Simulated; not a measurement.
Born–Oppenheimer molecular dynamics of C2H10O2Si (15 atoms, charge 0, multiplicity 1). It starts at the highest image of a converged band. Of that band: Neighbouring images differ by up to 1.9 eV, so the band resolves the path poorly. A vibrational analysis at the climbing image gives one clearly imaginary mode, 1140i cm⁻¹: a first-order saddle point.

The calculation used RKS PBE-D4/6-31G*.

| Item | Value |
| --- | --- |
| ensemble | NVE (velocity Verlet) |
| time step | 0.5 fs |
| steps asked | 200 |
| starting velocities drawn for | 300 K |
| seed | 3674 |

First frame:

```xyz
15
Properties=species:S:1:pos:R:3
Si -0.592 0.223 0.154
H 0.896 0.406 -0.860
O -1.468 -0.244 -1.199
C -1.126 0.105 -2.536
H -0.523 1.689 0.492
H -1.508 -0.388 1.181
H 1.362 -0.074 0.054
O 0.903 -0.627 0.960
C 1.241 -0.444 2.349
H -1.606 -0.625 -3.210
H -1.496 1.117 -2.788
H -0.031 0.085 -2.702
H 0.325 -0.608 2.940
H 1.622 0.575 2.535
H 2.001 -1.189 2.630
```

**Question.** What does the run give?

**Answer.** The run went to its last step.

| Item | Value |
| --- | --- |
| steps done | 200 |
| time covered | 100 fs |
| mean temperature over the second half | 947 K |
| spread of the potential energy over the second half | 8.3 meV per atom |
| mean potential energy of the second half above the start | -72.5 meV per atom |

The conserved energy stayed within 0.28 meV per atom of its start (net change -0.23 meV per atom), so the integration is sound. The system heated up, since it started high on the potential surface and ran downhill. A run of 0.1 ps of so small a system gives no equilibrium averages. The orbitals stay closed-shell, which can raise the energy where a bond breaks towards radicals; this wasn't checked here.

**Question.** What happens to the structure?

**Answer.** The step under study would form Si1–O8, H2–H7 and break Si1–H2, H7–O8. These pairs go: Si1–O8 1.90 → 1.71 Å, H2–H7 1.13 → 0.73 Å, Si1–H2 1.81 → 10.08 Å, H7–O8 1.16 → 9.74 Å. In the last frame they stand as after the step (other bonds may differ from the relaxed reactants and products). It ends as C2H8O2Si + H2. Pairs count as bonded within 1.25 times the sum of covalent radii (0.12 Å more for H–H). The details hang on the random start.

**Question.** How do temperature and energy run in time?

**Answer.** 
| time (fs) | T (K) | potential energy less start (eV) | conserved less start (meV/atom) |
| --- | --- | --- | --- |
| 0.0 | 300 | 0.000 | 0.00 |
| 3.0 | 199 | 0.172 | 0.11 |
| 6.0 | 175 | 0.212 | 0.09 |
| 9.0 | 284 | 0.028 | 0.03 |
| 12.0 | 466 | -0.279 | 0.04 |
| 15.0 | 659 | -0.603 | 0.05 |
| 18.0 | 849 | -0.923 | -0.05 |
| 21.0 | 926 | -1.052 | 0.01 |
| 24.0 | 893 | -0.994 | 0.12 |
| 27.0 | 936 | -1.072 | -0.22 |
| 30.0 | 932 | -1.065 | -0.17 |
| 33.0 | 930 | -1.058 | 0.07 |
| 36.0 | 914 | -1.029 | 0.19 |
| 39.0 | 991 | -1.161 | -0.01 |
| 42.0 | 1066 | -1.288 | -0.05 |
| 45.0 | 1148 | -1.425 | -0.06 |
| 48.0 | 1075 | -1.300 | 0.14 |
| 51.0 | 1063 | -1.285 | -0.14 |
| 54.0 | 1047 | -1.258 | -0.16 |
| 57.0 | 946 | -1.084 | 0.07 |
| 60.0 | 873 | -0.959 | 0.23 |
| 63.0 | 837 | -0.900 | 0.14 |
| 66.0 | 957 | -1.108 | -0.22 |
| 69.0 | 983 | -1.150 | -0.20 |
| 72.0 | 923 | -1.045 | 0.11 |
| 75.0 | 913 | -1.028 | 0.18 |
| 78.0 | 948 | -1.089 | -0.03 |
| 81.0 | 888 | -0.990 | -0.09 |
| 84.0 | 830 | -0.892 | -0.05 |
| 87.0 | 838 | -0.902 | 0.15 |
| 90.0 | 973 | -1.132 | -0.09 |
| 93.0 | 1056 | -1.273 | -0.14 |
| 96.0 | 1029 | -1.225 | 0.04 |
| 99.0 | 1034 | -1.231 | 0.15 |

Run time: 6.1 min on 2 threads of Arm Neoverse V2, with other jobs on the host, peak memory 0.16 GiB.
